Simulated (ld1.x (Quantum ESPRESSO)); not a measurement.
**Scattering properties, TM potential for gadolinium**

ld1.x (Quantum ESPRESSO) 7.5 input, shortened:

```
&input
   title='Gd', zed=64., rel=2, dft='PW91', iswitch=3,
   config='[Xe] 4f8 5d0 6s2 6p0', rel_dist='average'
 /
 &inputp
   pseudotype=2, tm=.true., lloc=0,
   nlcc=.true., rcore=1.20
 /
4
5P  2  1   6.00   0.00  1.75  1.75  0.0
5D  3  2   0.00   0.00  3.20  3.20  0.0
4F  4  3   8.00   0.00  1.30  1.30  0.0
5S  1  0   2.00   0.00  1.40  1.40  0.0
 &test
   configts(1)='4f8 5s2 5p6 5d0 6s2 6p0'
 /
```

Open shells are filled in proportion to 2j + 1 (rel_dist='average').

Occupied shells without a wave of their own: 6s. They enter only through the test configuration that unscreens the potential, and ld1.x also counts them in the model core charge.

The phase is arctan(r·u′/u) with u = r·R(r), unwrapped; energies in Ry, scanned from -5 to 5 Ry. A pole is an energy at which the radial function vanishes at the test radius. The pseudo phase is shifted by a multiple of π to meet the all-electron one at the reference energy, and phase errors are pseudo minus all-electron; the curves can meet again beyond the range given. Levels narrower than the energy grid can be missing from the lists of poles.

For each channel, where are the poles, and over which energies does the pseudopotential scatter like the atom?

| channel | radius (bohr) | reference energy (Ry) | poles, all-electron | poles, pseudo | unbroken range about the reference energy with phases within 0.05 rad | phase error 1 Ry above the reference energy (rad) |
| --- | --- | --- | --- | --- | --- | --- |
| s | 3.48 | -3.38 | -3.37, 1.19 | -3.37, 1.15 | below 2.8 | -0.000 |
| p1/2 | 3.48 | -2.00 | -1.97, 1.98 | -1.97, 1.98 | below 4.3 | -0.000 |
| p3/2 | 3.48 | -1.70 | -1.65, 2.23 | -1.65, 2.19 | below 4.0 | -0.001 |
| d3/2 | 3.48 | -0.12 | 0.31, 3.91 | 0.31, 3.99 | below 1.6 | +0.003 |
| d5/2 | 3.48 | -0.10 | 0.35, 3.98 | 0.35, 4.04 | below 1.8 | +0.002 |
| f5/2 | 3.48 | -0.25 | -0.23, 2.49 | -0.23, 2.56 | below 3.6 | +0.008 |
| f7/2 | 3.48 | -0.19 | -0.18, 2.51 | -0.18, 2.57 | below 3.6 | +0.010 |

A Bessel basis up to 400 Ry misses an occupied level by 0.34 Ry, so cutoffs and ghosts were not judged. ld1.x takes every shell without a wave as core, so the model core holds the 6s electrons as well and exchange and correlation see them twice. This cancels in the reference configuration, but the file is broken for other ones, and its errors say nothing about a proper core correction.

Phases in the s channel:

```
E (Ry)  all-electron  pseudo
 -5.00         1.432   1.432
 -4.48         1.423   1.423
 -3.96         1.409   1.409
 -3.44         1.337   1.337
 -2.92        -1.753  -1.753
 -2.40        -1.782  -1.782
 -1.88        -1.822  -1.822
 -1.36        -1.893  -1.893
 -0.84        -2.061  -2.063
 -0.32        -2.848  -2.875
  0.20        -4.316  -4.331
  0.72        -4.611  -4.618
  1.24        -4.721  -4.728
  1.76        -4.796  -4.805
  2.28        -4.876  -4.892
  2.80        -5.011  -5.058
  3.32        -5.469  -5.778
  3.84        -7.121  -7.338
  4.36        -7.588  -7.643
  4.88        -7.716  -7.744
```

The calculation behind this took 4.3 s of wall time on one thread (processor not recorded).
